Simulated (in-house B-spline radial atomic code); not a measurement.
Checks on a self-consistent run for the lawrencium ion Lr³⁺, 2s2 2p6 3s2 3p6 3d10 4s2 4p6 4d10 4f14 5s2 5p6 5d10 5f14 6s2 6p6 7s2. All numbers are computed (Dirac-Hartree-Fock, average of configuration; Fermi nucleus of rms radius 5.94651 fm) with a radial B-spline atomic code at the basis-set limit, not measured.

```json
{"orbital": "2s1/2", "q": "2", "ε (Eh)": "-1156.95630", "<1/r>": "40.6112", "<r²>": "0.00261375", "small-component weight": "0.041567"}
{"orbital": "2p1/2", "q": "2", "ε (Eh)": "-1135.63337", "<1/r>": "41.0284", "<r²>": "0.00171036", "small-component weight": "0.042107"}
{"orbital": "2p3/2", "q": "4", "ε (Eh)": "-865.62633", "<1/r>": "26.5177", "<r²>": "0.00283939", "small-component weight": "0.033653"}
{"orbital": "3s1/2", "q": "2", "ε (Eh)": "-309.35027", "<1/r>": "14.5724", "<r²>": "0.0169134", "small-component weight": "0.014593"}
{"orbital": "3p1/2", "q": "2", "ε (Eh)": "-295.70186", "<1/r>": "14.5872", "<r²>": "0.0147722", "small-component weight": "0.014664"}
{"orbital": "3p3/2", "q": "4", "ε (Eh)": "-230.92085", "<1/r>": "10.7327", "<r²>": "0.0206079", "small-component weight": "0.012165"}
{"orbital": "3d3/2", "q": "4", "ε (Eh)": "-205.29753", "<1/r>": "10.642", "<r²>": "0.0151868", "small-component weight": "0.012076"}
{"orbital": "3d5/2", "q": "6", "ε (Eh)": "-193.04675", "<1/r>": "9.95888", "<r²>": "0.0167273", "small-component weight": "0.01148"}
{"orbital": "4s1/2", "q": "2", "ε (Eh)": "-87.56558", "<1/r>": "6.24518", "<r²>": "0.0762507", "small-component weight": "0.0055451"}
{"orbital": "4p1/2", "q": "2", "ε (Eh)": "-80.42702", "<1/r>": "6.17399", "<r²>": "0.0739552", "small-component weight": "0.0054822"}
{"orbital": "4p3/2", "q": "4", "ε (Eh)": "-62.27253", "<1/r>": "4.88706", "<r²>": "0.0975825", "small-component weight": "0.0045707"}
{"orbital": "4d3/2", "q": "4", "ε (Eh)": "-49.78472", "<1/r>": "4.7194", "<r²>": "0.0937372", "small-component weight": "0.0043486"}
{"orbital": "4d5/2", "q": "6", "ε (Eh)": "-46.54357", "<1/r>": "4.47746", "<r²>": "0.10094", "small-component weight": "0.0041257"}
{"orbital": "4f5/2", "q": "6", "ε (Eh)": "-29.88608", "<1/r>": "4.24203", "<r²>": "0.088906", "small-component weight": "0.0037584"}
{"orbital": "4f7/2", "q": "8", "ε (Eh)": "-28.97002", "<1/r>": "4.15158", "<r²>": "0.0921363", "small-component weight": "0.0036656"}
{"orbital": "5s1/2", "q": "2", "ε (Eh)": "-22.53403", "<1/r>": "2.82835", "<r²>": "0.308297", "small-component weight": "0.0019407"}
{"orbital": "5p1/2", "q": "2", "ε (Eh)": "-19.28766", "<1/r>": "2.73185", "<r²>": "0.32243", "small-component weight": "0.0018473"}
{"orbital": "5p3/2", "q": "4", "ε (Eh)": "-14.43942", "<1/r>": "2.24481", "<r²>": "0.423243", "small-component weight": "0.0014957"}
{"orbital": "5d3/2", "q": "4", "ε (Eh)": "-9.27190", "<1/r>": "2.02994", "<r²>": "0.499095", "small-component weight": "0.0012662"}
{"orbital": "5d5/2", "q": "6", "ε (Eh)": "-8.51927", "<1/r>": "1.93155", "<r²>": "0.540086", "small-component weight": "0.0011814"}
{"orbital": "5f5/2", "q": "6", "ε (Eh)": "-2.50777", "<1/r>": "1.49914", "<r²>": "0.893237", "small-component weight": "0.00075291"}
{"orbital": "5f7/2", "q": "8", "ε (Eh)": "-2.37674", "<1/r>": "1.4569", "<r²>": "0.94452", "small-component weight": "0.00071737"}
{"orbital": "6s1/2", "q": "2", "ε (Eh)": "-4.67246", "<1/r>": "1.20685", "<r²>": "1.42589", "small-component weight": "0.00050592"}
{"orbital": "6p1/2", "q": "2", "ε (Eh)": "-3.49444", "<1/r>": "1.10912", "<r²>": "1.66478", "small-component weight": "0.00043747"}
{"orbital": "6p3/2", "q": "4", "ε (Eh)": "-2.58048", "<1/r>": "0.892019", "<r²>": "2.36713", "small-component weight": "0.00030359"}
{"orbital": "7s1/2", "q": "2", "ε (Eh)": "-1.18567", "<1/r>": "0.472066", "<r²>": "7.99394", "small-component weight": "9.0817e-05"}
```

Electron-electron repulsion V_ee = 12377.8147 hartree.

Q: What total energy follows from the eigenvalues?

A: The eigenvalues count the repulsion twice, so E = Σqε - V_ee = -13928.187 - 12377.815 = -26306.002 hartree; the run printed -26306.002.

Q: Does the Dirac virial theorem hold?

A: For a point nucleus E = -2c²Σq·w, with w the small-component weight. Here Σq·w = 0.69993 and c = 137.0360, so the ratio E/(-2c²Σq·w) is 1.000697; the finite nucleus accounts for the departure from 1.

Q: What diamagnetic shielding (Lamb formula) and susceptibility (Langevin formula) do the radii give?

A: σ = (α²/3)Σq<1/r> = 691.318/(3·137.036²) = 12271 ppm, and χ = -0.79199×10⁻⁶·Σq<r²> = -44.36×10⁻⁶ cm³/mol with Σq<r²> = 56.013 bohr². Both are non-relativistic formulas without the paramagnetism of open shells; for so heavy an element the full relativistic shielding is larger by tens of per cent and can be twice as large.

Time and hardware: the run behind this took 2 s (wall time) on one thread (processor not recorded).
